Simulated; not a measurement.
Nudged elastic band run: CH₆BO₂

Input file:

```yaml
crystal:
  periodic: [false, false, false]
  atoms:
    - { symbol: B, position_ang: [0.023859, -0.259723, -0.416575] }
    - { symbol: H, position_ang: [-0.282548, 0.038988, 0.703722] }
    - { symbol: O, position_ang: [1.34262, -0.277708, -0.733746] }
    - { symbol: H, position_ang: [1.466463, -0.533619, -1.65871] }
    - { symbol: O, position_ang: [-0.897358, -0.582559, -1.372068] }
    - { symbol: H, position_ang: [-1.795933, -0.536421, -1.028058] }
    - { symbol: C, position_ang: [-0.019681, 0.08795, 3.918869] }
    - { symbol: H, position_ang: [-0.49839, -0.777101, 4.359956] }
    - { symbol: H, position_ang: [0.761752, -0.041619, 3.181539] }
    - { symbol: H, position_ang: [-0.310584, 1.083112, 4.230171] }
magnetization:
  spin_polarized: true
  initial_magnetization: 1
basis:
  gaussian: { orbitals: "6-31G*" }
hamiltonian:
  xc: pbe0
neb:
  order_check: false
  images: 5
  f_tol: 0.05
  max_iterations: 60
  final_atoms:
    - { symbol: B, position_ang: [0.02152825, -0.37594987, -0.71389354] }
    - { symbol: H, position_ang: [0.08190166, -0.03008396, 2.15674652] }
    - { symbol: O, position_ang: [1.09863751, -0.49327013, -1.52453969] }
    - { symbol: H, position_ang: [1.9226037, -0.41222048, -1.03189303] }
    - { symbol: O, position_ang: [-1.22821934, -0.46367989, -1.22571418] }
    - { symbol: H, position_ang: [-1.89804212, -0.36360616, -0.540206] }
    - { symbol: C, position_ang: [-0.02551734, 0.06195974, 3.24345145] }
    - { symbol: H, position_ang: [-0.50589484, -0.83552525, 3.64112259] }
    - { symbol: H, position_ang: [0.96107126, 0.17631719, 3.70098591] }
    - { symbol: H, position_ang: [-0.63786873, 0.93735882, 3.47903997] }
  initial_path:
    images:
      - { positions_ang: [[0.023859, -0.259723, -0.416575], [-0.282548, 0.038988, 0.703722], [1.34262, -0.277708, -0.733746], [1.466463, -0.533619, -1.65871], [-0.897358, -0.582559, -1.372068], [-1.795933, -0.536421, -1.028058], [-0.019681, 0.08795, 3.918869], [-0.49839, -0.777101, 4.359956], [0.761752, -0.041619, 3.181539], [-0.310584, 1.083112, 4.230171]] }
      - { positions_ang: [[0.01618225, -0.17405795, -0.27785647], [-0.18924199, 0.02634196, 0.94900516], [1.30293117, -0.18246052, -0.72333574], [1.48882006, -0.66945316, -1.39053387], [-1.00440844, -0.39410238, -1.15081689], [-1.77060264, -0.64713345, -0.85163341], [-0.01512621, 0.0602163, 3.56243352], [-0.51995545, -0.81158989, 3.98032048], [0.85408289, -0.03870643, 3.19525035], [-0.37248164, 1.03224553, 3.89226689]] }
      - { positions_ang: [[0.00850551, -0.0883929, -0.13913794], [-0.09593598, 0.01369592, 1.19428832], [1.26324235, -0.08721305, -0.71292549], [1.51117712, -0.80528733, -1.12235775], [-1.11145889, -0.20564575, -0.92956578], [-1.74527229, -0.75784591, -0.67520883], [-0.01057143, 0.03248259, 3.20599804], [-0.5415209, -0.84607879, 3.60068496], [0.94641378, -0.03579386, 3.2089617], [-0.43437928, 0.98137906, 3.55436278]] }
      - { positions_ang: [[0.00082876, -0.00272784, -0.00041941], [-0.00262997, 0.00104987, 1.43957148], [1.22355352, 0.00803443, -0.70251523], [1.53353417, -0.94112149, -0.85418162], [-1.21850933, -0.01718913, -0.70831467], [-1.71994193, -0.86855836, -0.49878424], [-0.00601664, 0.00474889, 2.84956256], [-0.56308635, -0.88056768, 3.22104944], [1.03874467, -0.03288128, 3.22267304], [-0.49627691, 0.9305126, 3.21645866]] }
      - { positions_ang: [[0.00772859, -0.12713519, -0.23824412], [0.02554724, -0.00932807, 1.67862983], [1.18191485, -0.15906709, -0.97652339], [1.66322402, -0.76482116, -0.91341876], [-1.221746, -0.16601938, -0.88078118], [-1.77930866, -0.70024096, -0.51259149], [-0.01251687, 0.02381917, 2.98085885], [-0.54402251, -0.86555354, 3.36107382], [1.01285353, 0.03685154, 3.38211067], [-0.54347418, 0.93279467, 3.30398577]] }
      - { positions_ang: [[0.01462842, -0.25154253, -0.47606883], [0.05372445, -0.01970602, 1.91768817], [1.14027618, -0.32616861, -1.25053154], [1.79291386, -0.58852082, -0.97265589], [-1.22498267, -0.31484963, -1.05324768], [-1.83867539, -0.53192356, -0.52639875], [-0.0190171, 0.04288946, 3.11215515], [-0.52495868, -0.85053939, 3.50109821], [0.98696239, 0.10658436, 3.54154829], [-0.59067146, 0.93507674, 3.39151287]] }
      - { positions_ang: [[0.02152825, -0.37594987, -0.71389354], [0.08190166, -0.03008396, 2.15674652], [1.09863751, -0.49327013, -1.52453969], [1.9226037, -0.41222048, -1.03189303], [-1.22821934, -0.46367989, -1.22571418], [-1.89804212, -0.36360616, -0.540206], [-0.02551734, 0.06195974, 3.24345145], [-0.50589484, -0.83552525, 3.64112259], [0.96107126, 0.17631719, 3.70098591], [-0.63786873, 0.93735882, 3.47903997]] }
```

Launched with:

```bash
$ dft run input.yaml --threads 2 --pin off --max-ram 3072MiB --backend cpu --events-out ev --progress --plain --runs-dir out
```

Output, in part (warnings, iteration lines, the closing report on the highest movable image, with atoms numbered from 0):

```
NEB end point (image 0): max|allowed force component| = 1.702e-2 eV/Å (the criterion of neb.relax_end_points is 1.000e-2)
NEB end point (image 6): max|allowed force component| = 2.762e-2 eV/Å (the criterion of neb.relax_end_points is 1.000e-2)
NEB iter   1: max|band force component| = 2.106e1 eV/Å  barrier→ = 2.9234 eV  barrier← = 3.0036 eV  Δτ_max = 0.1957 Å  (192 SCF iters)
NEB iter   2: max|band force component| = 1.493e0 eV/Å  barrier→ = 1.3606 eV  barrier← = 1.4408 eV  Δτ_max = 0.1933 Å  (179 SCF iters)
NEB iter   3: max|band force component| = 1.210e0 eV/Å  barrier→ = 0.9301 eV  barrier← = 1.0103 eV  Δτ_max = 0.1948 Å  (164 SCF iters)
NEB iter   4: max|band force component| = 1.247e0 eV/Å  barrier→ = 0.6936 eV  barrier← = 0.7739 eV  Δτ_max = 0.1034 Å  (165 SCF iters)
NEB iter   5: max|band force component| = 5.227e-1 eV/Å  barrier→ = 0.6274 eV  barrier← = 0.7077 eV  CI = image 3  Δτ_max = 0.1720 Å  (154 SCF iters)
NEB iter   6: max|band force component| = 6.447e-1 eV/Å  barrier→ = 0.5511 eV  barrier← = 0.6314 eV  CI = image 3  Δτ_max = 0.0870 Å  (158 SCF iters)
NEB iter   7: max|band force component| = 8.661e-1 eV/Å  barrier→ = 0.4887 eV  barrier← = 0.5690 eV  CI = image 3  Δτ_max = 0.0436 Å  (154 SCF iters)
NEB iter   8: max|band force component| = 5.807e-1 eV/Å  barrier→ = 0.4547 eV  barrier← = 0.5349 eV  CI = image 3  Δτ_max = 0.0872 Å  (153 SCF iters)
NEB iter   9: max|band force component| = 8.339e-1 eV/Å  barrier→ = 0.4137 eV  barrier← = 0.4940 eV  CI = image 3  Δτ_max = 0.1718 Å  (152 SCF iters)
NEB iter  10: max|band force component| = 2.011e0 eV/Å  barrier→ = 0.4804 eV  barrier← = 0.5606 eV  CI = image 3  Δτ_max = 0.0878 Å  (159 SCF iters)
NEB iter  11: max|band force component| = 1.458e0 eV/Å  barrier→ = 0.5852 eV  barrier← = 0.6655 eV  CI = image 3  Δτ_max = 0.0853 Å  (156 SCF iters)
NEB iter  12: max|band force component| = 1.548e0 eV/Å  barrier→ = 0.6814 eV  barrier← = 0.7617 eV  CI = image 3  Δτ_max = 0.1732 Å  (155 SCF iters)
NEB iter  13: max|band force component| = 1.941e0 eV/Å  barrier→ = 0.9069 eV  barrier← = 0.9871 eV  CI = image 3  Δτ_max = 0.2000 Å  (152 SCF iters)
NEB iter  14: max|band force component| = 1.624e0 eV/Å  barrier→ = 0.9283 eV  barrier← = 1.0086 eV  CI = image 3  Δτ_max = 0.1996 Å  (166 SCF iters)
NEB iter  15: max|band force component| = 9.846e-1 eV/Å  barrier→ = 0.7038 eV  barrier← = 0.7840 eV  CI = image 3  Δτ_max = 0.2000 Å  (157 SCF iters)
NEB iter  16: max|band force component| = 1.644e0 eV/Å  barrier→ = 0.5973 eV  barrier← = 0.6776 eV  CI = image 3  Δτ_max = 0.1003 Å  (161 SCF iters)
NEB iter  17: max|band force component| = 3.701e-1 eV/Å  barrier→ = 0.5631 eV  barrier← = 0.6434 eV  CI = image 3  Δτ_max = 0.1681 Å  (152 SCF iters)
NEB iter  18: max|band force component| = 2.212e-1 eV/Å  barrier→ = 0.5570 eV  barrier← = 0.6372 eV  CI = image 3  Δτ_max = 0.1890 Å  (152 SCF iters)
NEB iter  19: max|band force component| = 8.735e-1 eV/Å  barrier→ = 0.5532 eV  barrier← = 0.6335 eV  CI = image 3  Δτ_max = 0.1026 Å  (155 SCF iters)
NEB iter  20: max|band force component| = 1.994e-1 eV/Å  barrier→ = 0.5503 eV  barrier← = 0.6306 eV  CI = image 3  Δτ_max = 0.0399 Å  (149 SCF iters)
NEB iter  21: max|band force component| = 1.178e-1 eV/Å  barrier→ = 0.5495 eV  barrier← = 0.6298 eV  CI = image 3  Δτ_max = 0.1947 Å  (159 SCF iters)
NEB iter  22: max|band force component| = 2.682e0 eV/Å  barrier→ = 0.5492 eV  barrier← = 0.6294 eV  CI = image 3  Δτ_max = 0.1041 Å  (162 SCF iters)
NEB iter  23: max|band force component| = 5.710e-1 eV/Å  barrier→ = 0.5488 eV  barrier← = 0.6290 eV  CI = image 3  Δτ_max = 0.1006 Å  (156 SCF iters)
NEB iter  24: max|band force component| = 3.699e-1 eV/Å  barrier→ = 0.5487 eV  barrier← = 0.6290 eV  CI = image 3  Δτ_max = 0.1292 Å  (148 SCF iters)
NEB iter  25: max|band force component| = 5.448e-1 eV/Å  barrier→ = 0.5487 eV  barrier← = 0.6289 eV  CI = image 3  Δτ_max = 0.0665 Å  (144 SCF iters)
NEB iter  26: max|band force component| = 1.225e-1 eV/Å  barrier→ = 0.5486 eV  barrier← = 0.6289 eV  CI = image 3  Δτ_max = 0.1258 Å  (143 SCF iters)
NEB iter  27: max|band force component| = 1.242e0 eV/Å  barrier→ = 0.5486 eV  barrier← = 0.6289 eV  CI = image 3  Δτ_max = 0.0663 Å  (141 SCF iters)
NEB iter  28: max|band force component| = 2.656e-1 eV/Å  barrier→ = 0.5486 eV  barrier← = 0.6289 eV  CI = image 3  Δτ_max = 0.1322 Å  (146 SCF iters)
NEB iter  29: max|band force component| = 9.400e-1 eV/Å  barrier→ = 0.5486 eV  barrier← = 0.6289 eV  CI = image 3  Δτ_max = 0.0665 Å  (139 SCF iters)
NEB iter  30: max|band force component| = 2.076e-1 eV/Å  barrier→ = 0.5486 eV  barrier← = 0.6289 eV  CI = image 3  Δτ_max = 0.1320 Å  (140 SCF iters)
NEB iter  31: max|band force component| = 4.418e-1 eV/Å  barrier→ = 0.5486 eV  barrier← = 0.6289 eV  CI = image 3  Δτ_max = 0.0675 Å  (136 SCF iters)
NEB iter  32: max|band force component| = 2.366e-1 eV/Å  barrier→ = 0.5486 eV  barrier← = 0.6289 eV  CI = image 3  Δτ_max = 0.0655 Å  (137 SCF iters)
NEB iter  33: max|band force component| = 8.660e-1 eV/Å  barrier→ = 0.5486 eV  barrier← = 0.6289 eV  CI = image 3  Δτ_max = 0.0330 Å  (132 SCF iters)
NEB iter  34: max|band force component| = 2.049e-1 eV/Å  barrier→ = 0.5486 eV  barrier← = 0.6289 eV  CI = image 3  Δτ_max = 0.0645 Å  (133 SCF iters)
NEB iter  35: max|band force component| = 1.515e-1 eV/Å  barrier→ = 0.5486 eV  barrier← = 0.6289 eV  CI = image 3  Δτ_max = 0.0663 Å  (132 SCF iters)
NEB iter  36: max|band force component| = 5.015e-1 eV/Å  barrier→ = 0.5486 eV  barrier← = 0.6289 eV  CI = image 3  Δτ_max = 0.0330 Å  (132 SCF iters)
NEB iter  37: max|band force component| = 1.222e0 eV/Å  barrier→ = 0.5486 eV  barrier← = 0.6289 eV  CI = image 3  Δτ_max = 0.0165 Å  (126 SCF iters)
NEB iter  38: max|band force component| = 3.843e-1 eV/Å  barrier→ = 0.5486 eV  barrier← = 0.6289 eV  CI = image 3  Δτ_max = 0.0328 Å  (128 SCF iters)
NEB iter  39: max|band force component| = 2.143e-1 eV/Å  barrier→ = 0.5486 eV  barrier← = 0.6289 eV  CI = image 3  Δτ_max = 0.0329 Å  (130 SCF iters)
NEB iter  40: max|band force component| = 9.165e-2 eV/Å  barrier→ = 0.5486 eV  barrier← = 0.6289 eV  CI = image 3  Δτ_max = 0.0439 Å  (123 SCF iters)
NEB iter  41: max|band force component| = 9.567e-2 eV/Å  barrier→ = 0.5486 eV  barrier← = 0.6289 eV  CI = image 3  Δτ_max = 0.0222 Å  (122 SCF iters)
NEB iter  42: max|band force component| = 1.381e-1 eV/Å  barrier→ = 0.5486 eV  barrier← = 0.6289 eV  CI = image 3  Δτ_max = 0.0111 Å  (129 SCF iters)
NEB iter  43: max|band force component| = 3.158e-1 eV/Å  barrier→ = 0.5486 eV  barrier← = 0.6289 eV  CI = image 3  Δτ_max = 0.0056 Å  (124 SCF iters)
NEB iter  44: max|band force component| = 1.157e-1 eV/Å  barrier→ = 0.5486 eV  barrier← = 0.6289 eV  CI = image 3  Δτ_max = 0.0071 Å  (112 SCF iters)
NEB iter  45: max|band force component| = 2.917e-2 eV/Å  barrier→ = 0.5486 eV  barrier← = 0.6289 eV  CI = image 3  Δτ_max = 0.0000 Å  (251 SCF iters)
Total energy: -5898.14118997 eV, -216.7526908277 hartree
Atom 0 at     0.115006    -0.298054     0.082962 Å, force    -0.000033    -0.000002    -0.000020 eV/Å
Atom 1 at     0.001818    -0.135166     1.501033 Å, force    -0.000002     0.000011    -0.000010 eV/Å
Atom 2 at     1.368173    -0.342054    -0.423032 Å, force     0.000008     0.000034     0.000017 eV/Å
Atom 3 at     1.352846    -0.454052    -1.386871 Å, force     0.000009     0.000020    -0.000015 eV/Å
Atom 4 at    -0.964955    -0.406572    -0.743488 Å, force     0.000007    -0.000028     0.000014 eV/Å
Atom 5 at    -1.795696    -0.359995    -0.257633 Å, force     0.000005    -0.000031     0.000008 eV/Å
Atom 6 at    -0.064898     0.024967     2.892199 Å, force     0.000010     0.000020     0.000000 eV/Å
Atom 7 at    -0.564929    -0.869791     3.263912 Å, force    -0.000052     0.000015     0.000012 eV/Å
Atom 8 at     0.976522     0.100780     3.203266 Å, force     0.000000    -0.000054     0.000006 eV/Å
Atom 9 at    -0.633686     0.941238     3.052751 Å, force     0.000048     0.000015    -0.000012 eV/Å
Dipole moment:    -0.310190    -0.020717    -0.146935 e Å
```

It converged. Beside the main top the profile has a ripple of under 15 meV (maxima at images 3, 5), which may be a very shallow well or noise. A vibrational analysis at the climbing image gives one clearly imaginary mode, 1515i cm⁻¹: a first-order saddle point.

Final band (atoms are numbered from 1 in the order of the input):

| image | path coordinate (Å) | energy (eV) | B1–H2 (Å) | H2–C7 (Å) |
| --- | --- | --- | --- | --- |
| 0 | 0.00 | 0.00 | 1.20 | 3.23 |
| 1 | 1.17 | 0.00 | 1.20 | 3.12 |
| 2 | 2.35 | 0.03 | 1.20 | 2.54 |
| 3 | 3.52 | 0.55 | 1.43 | 1.40 |
| 4 | 4.70 | -0.02 | 2.39 | 1.10 |
| 5 | 5.88 | -0.02 | 2.95 | 1.09 |
| 6 | 7.06 | -0.08 | 2.89 | 1.10 |

Run time: 5.3 min on 2 threads of Intel(R) Xeon(R) Platinum 8488C (Sapphire Rapids) (shared host), peak memory 0.19 GiB.
